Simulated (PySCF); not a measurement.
The aim was a calculation of C3H3N2, charge -1, singlet, at a GFN2-xTB geometry (a state made from the parent by changing its charge) (in this run its highest filled SCF level lies above zero, so its values depend strongly on the basis, on diffuse functions most of all) with MP2/STO-3G (PySCF).

Input for PySCF:
```python
from pyscf import gto, scf, mp

mol = gto.M(
    atom='''
C    -1.85314662   -0.83468016    0.64082242
C    -1.48667147    1.34899626   -0.71520187
N     1.03156920    1.69001342   -1.10295351
C     2.03930619   -0.31404346    0.04541639
N     0.42663069   -1.91456926    1.13542835
H    -3.60103793   -1.68601182    1.28425852
H    -2.86794280    2.68220409   -1.42832600
H     4.06465291   -0.62593723    0.09052189
''',
    basis='sto-3g',
    charge=-1,
    spin=0,
    verbose=5,
)

mf = scf.RHF(mol)
mf.kernel()

pt = mp.MP2(mf)
pt.kernel()
print('E(MP2) = %.10f' % pt.e_tot)
```

Output, abridged:

```
PySCF version 2.14.0

[INPUT] verbose = 5
[INPUT] max_memory = 4000
[INPUT] num. atoms = 8
[INPUT] num. electrons = 36
[INPUT] charge = -1
[INPUT] spin (= nelec alpha-beta = 2S) = 0
[INPUT] symmetry False subgroup None
[INPUT] Mole.unit = angstrom
[INPUT] Symbol           X                Y                Z      unit          X                Y                Z       unit  Magmom
[...]
[INPUT] ---------------- BASIS SET ----------------
[INPUT] l, kappa, [nprim/nctr], expnt,             c_1 c_2 ...
[INPUT] N
[...]
                                18.052312         0.53532814
                                4.8856602         0.44463454
[...]
                                0.8784966         0.39951283
                                0.2857144         0.70011547
[...]
                                0.8784966         0.60768372
                                0.2857144         0.39195739
[INPUT] C
[...]
                                13.045096         0.53532814
                                3.5305122         0.44463454
[...]
                                0.6834831         0.39951283
                                0.2222899         0.70011547
[...]
                                0.6834831         0.60768372
                                0.2222899         0.39195739
[INPUT] H
[...]
                                0.62391373        0.53532814
                                0.1688554         0.44463454

nuclear repulsion = 81.8808078690705
number of shells = 18
number of NR pGTOs = 84
number of NR cGTOs = 28
basis = sto-3g
ecp = {}

******** <class 'pyscf.scf.hf.RHF'> ********
method = RHF
initial guess = minao
damping factor = 0
level_shift factor = 0
DIIS = <class 'pyscf.scf.diis.CDIIS'>
diis_start_cycle = 1
diis_space = 8
diis_damp = 0
SCF conv_tol = 1e-09
SCF conv_tol_grad = None
SCF max_cycles = 50
direct_scf = True
direct_scf_tol = 1e-13
Set gradient conv threshold to 3.16228e-05
Initial guess from minao.
E1 = -462.49054625376266  E2 = 163.13598029516288  Ecoul = 190.2553779254426  Exc = -27.119397630279707
init E= -217.473758089529
cond(S) = 1.880735937417851
[...]
  mo_energy =
[-15.3946582  -15.39465731 -10.99082591 -10.99077261 -10.99059051
  -0.94328698  -0.93343987  -0.71238738  -0.6664033   -0.63215531
  -0.17688043  -0.16720379  -0.15986248  -0.14591203  -0.12893764
  -0.11815626  -0.1154353   -0.10247107  -0.08913121   0.02691617
   0.03444168   0.05199144   0.06689784   0.09552928   0.11204033
   0.12006865   0.13522232   0.17167648]
[...]
  -0.02017439  -0.01993806   0.02610304   0.26897601   0.30333633
   0.33001155   0.36748788   0.37684505   0.38504026   0.393368
   0.42225514   0.44644162   0.47421488]
E1 = -470.1084924323261  E2 = 168.81575814620555  Ecoul = 198.09224684704685  Exc = -29.2764887008413
cycle= 19 E= -219.41192641705  delta_E= -1.9e-09  |g|= 1.34e-05  |ddm|= 0.000174
[...]
  mo_energy =
[-15.17142192 -15.17141733 -10.84651235 -10.84630236 -10.73997592
  -0.72392939  -0.72183641  -0.51784924  -0.46927068  -0.43109207
  -0.1864446   -0.18587576  -0.08648776  -0.06470825  -0.06135018
  -0.02017321  -0.01993838   0.02610058   0.26897472   0.30333477
   0.33001365   0.36748822   0.37684467   0.3850428    0.39336833
   0.42225489   0.4464411    0.47421433]
E1 = -470.1084936541527  E2 = 168.8157593669323  Ecoul = 198.0922466446126  Exc = -29.276487277680303
cycle= 20 E= -219.41192641815  delta_E= -1.1e-09  |g|= 8.52e-06  |ddm|= 0.000165
[...]
  mo_energy =
[-15.17141669 -15.17141211 -10.84651725 -10.84630726 -10.73997302
  -0.72392623  -0.72183327  -0.51785236  -0.46927353  -0.43108986
  -0.18644122  -0.1858724   -0.08649044  -0.06471015  -0.06135106
  -0.02016998  -0.01993615   0.02609875   0.26897339   0.30333339
   0.3300196    0.36748497   0.37684017   0.38504851   0.3933651
   0.42225126   0.44644339   0.47421668]
E1 = -470.10850110701386  E2 = 168.8157668193223  Ecoul = 198.09225339448105  Exc = -29.276486575158742
cycle= 21 E= -219.411926418621  delta_E= -4.71e-10  |g|= 2.89e-06  |ddm|= 0.000166
[...]
  mo_energy =
[-15.17141979 -15.17141521 -10.84651477 -10.84630478 -10.73997529
  -0.72392797  -0.72183503  -0.51785106  -0.46927224  -0.4310913
  -0.18644317  -0.18587435  -0.08648937  -0.06470966  -0.06135084
  -0.02017118  -0.01993662   0.0260989    0.26897281   0.30333312
   0.33001792   0.36748649   0.37684122   0.38504683   0.39336663
   0.4222525    0.4464418    0.47421555]
E1 = -470.1085021231805  E2 = 168.8157678354862  Ecoul = 198.0922537726164  Exc = -29.27648593713019
Extra cycle  E= -219.411926418624  delta_E= -2.67e-12  |g|= 3.73e-06  |ddm|= 1.24e-05
converged SCF energy = -219.411926418624

******** <class 'pyscf.mp.mp2.RMP2'> ********
nocc = 18, nmo = 28
transform (ia|jb) incore
E(RMP2) = -219.918881563625  E_corr = -0.506955145001057
E(SCS-RMP2) = -219.977858868164  E_corr = -0.565932449540253
E_corr(same-spin) = -0.0489389128396322
E_corr(oppo-spin) = -0.458016232161425
E(MP2) = -219.9188815636
```

Task: Find the mistake and give the fix.

Result: Coordinates in bohr were typed where the program reads ångström. The run ends without an error, but with the wrong result: -219.91888 Eh against -221.57129 Eh for the correct input (1036.9 kcal/mol). Signs: nuclear repulsion 81.88 Eh in place of 154.73 Eh; MP2 correlation energy -0.5070 Eh in place of -0.2817 Eh. Mend: convert the coordinates to ångström or declare the unit.
```diff
     atom='''
-C    -1.85314662   -0.83468016    0.64082242
-C    -1.48667147    1.34899626   -0.71520187
-N     1.03156920    1.69001342   -1.10295351
-C     2.03930619   -0.31404346    0.04541639
-N     0.42663069   -1.91456926    1.13542835
-H    -3.60103793   -1.68601182    1.28425852
-H    -2.86794280    2.68220409   -1.42832600
-H     4.06465291   -0.62593723    0.09052189
+C    -0.980643   -0.441694    0.339109
+C    -0.786713    0.713858   -0.378469
+N     0.545883    0.894317   -0.583658
+C     1.079154   -0.166185    0.024033
+N     0.225763   -1.013146    0.600843
+H    -1.905587   -0.892199    0.679600
+H    -1.517650    1.419361   -0.755838
+H     2.150922   -0.331232    0.047902
 ''',
```
